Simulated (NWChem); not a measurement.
System: C₂H₈BFO; SMILES of its parts CB(C)F.O

NWChem input:

```
start job
memory heap 200 mb stack 900 mb global 1100 mb
geometry units angstroms
  B      0.126922    -0.153537    -0.137029
  F      0.695604     1.020792    -0.590147
  C      1.079206    -1.041770     0.800776
  H      1.663678    -0.436579     1.491693
  H      1.788135    -1.600998     0.195616
  H      0.513683    -1.764016     1.382419
  C     -0.854397    -0.871125    -1.184212
  H     -1.473179    -0.159744    -1.728525
  H     -1.512387    -1.585210    -0.697494
  H     -0.278411    -1.418621    -1.925848
  O     -1.006766     0.618094     1.034299
  H     -1.481372     1.225284     0.453578
  H     -0.391101     1.129065     1.572821
end
basis spherical
  * library def2-svp
end
dft
  xc pbe0
  iterations 150
end
driver
  maxiter 120
end
task dft optimize
```

Not confirmed as a minimum by frequencies.

The level has its own optimisation.

### Question
Predict the main results of this run. (PBE0/def2-SVP.) Quantities: r B–F (Å); r B–C (Å); r B–O (Å); r H–O (Å); dipole (D).

### Answer
The r B–F (Å) is 1.389, the r B–C (Å) is 1.592 and the r B–O (Å) comes out as 1.805. The r H–O (Å) is 0.968 and the dipole (D) comes out as 3.37.
